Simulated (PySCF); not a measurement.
Cf: excitation energy

Cf [Rn] 5f10 7s2 (high-spin determinant) → Cf [Rn] 5f10 6d2 (high-spin determinant), as a difference of total energies. Computed with PySCF 2.14 in cc-pVDZ-X2C (9s8p6d4f1g, 100 functions), with scalar relativity by spin-free X2C-1e. Correlated levels: valence: [Xe] 4f14 5d10 frozen; valence and next inner shell: [Kr] 4d10 4f14 frozen. The calculations carry no spin-orbit coupling.

```tsv
method	excitation energy (cm⁻¹)
UHF	41528
LDA	46004
PBE	43816
PBE0	42976
r2SCAN	40818
MP2 (valence)	48305
SCS-MP2 (valence)	49735
MP2 (valence and next inner shell)	48777
SCS-MP2 (valence and next inner shell)	50093
```

A first-order spin-orbit estimate (lowest level to lowest level, LS coupling) adds 0.253 eV.

One determinant can mix LS terms or lose the atom's symmetry, so its energy needn't be that of a pure term.
